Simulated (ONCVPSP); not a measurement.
Ranking ONCV potentials for Np

All share these settings but for the change named:

ONCVPSP 4.0.1 input, shortened (lines: element, Z, core and valence counts, functional; n l f; lmax; l rc ep ncon nbas qcut; lloc lpopt rc5 dvloc0; l nproj debl; icmod fcfact rcfact), PBE, scalar-relativistic:

```
  Np 93.00   13    4        4      upf
    1    0    2.00
    2    0    2.00
    2    1    6.00
    3    0    2.00
    3    1    6.00
    3    2   10.00
    4    0    2.00
    4    1    6.00
    4    2   10.00
    4    3   14.00
    5    0    2.00
    5    1    6.00
    5    2   10.00
    5    3    4.00
    6    0    2.00
    6    1    6.00
    6    2    1.00
    3
    0    1.50    0.00    4    7    3.80
    1    2.10    0.00    3    6    3.60
    2    2.95    0.00    3    6    3.10
    3    1.50    0.00    4    9    9.50
    4    2    1.40    6.00
    0    2    1.80
    1    2    3.70
    2    2    2.60
    3    2    3.00
    0    0.00    0.00
```

In the s channel the program set the typed energies aside and used -2.325, 0.250 Ha.

Cutoff: the first of the cutoffs (Ha) at which the residual kinetic energy of the hardest occupied pseudo-wave falls to 1 and 0.1 mHa per electron; the density cutoff is not measured.

The base gives 50 Ha.

Of 7 variants that were run, those that failed, showed a ghost or another fault, or gave nearly equal values are left out.

A variant can come out equal or close to the base.

Task: Rank these variants from softest to hardest (loose cutoff).
A. all radii scaled by about 1.32 (s 1.98, p 2.76, d 3.88, f 1.98 bohr); local potential polynomial inside 1.84 bohr (lpopt 2, dvloc0 6 Ha)
B. all radii scaled by about 0.93 (s 1.40, p 1.94, d 2.74, f 1.40 bohr); local potential polynomial inside 1.30 bohr (lpopt 2, dvloc0 6 Ha)
C. all radii scaled by about 1.07 (s 1.60, p 2.26, d 3.16, f 1.60 bohr); local potential polynomial inside 1.50 bohr (lpopt 2, dvloc0 6 Ha)
D. all radii scaled by about 1.16 (s 1.74, p 2.44, d 3.42, f 1.74 bohr); local potential polynomial inside 1.62 bohr (lpopt 2, dvloc0 6 Ha)

Result: A (33 Ha), D (38 Ha), C (45 Ha), B (53 Ha).

Run times: 4 timed runs behind this took 5.7 to 6.1 s of wall time each, on one thread (processor not recorded).
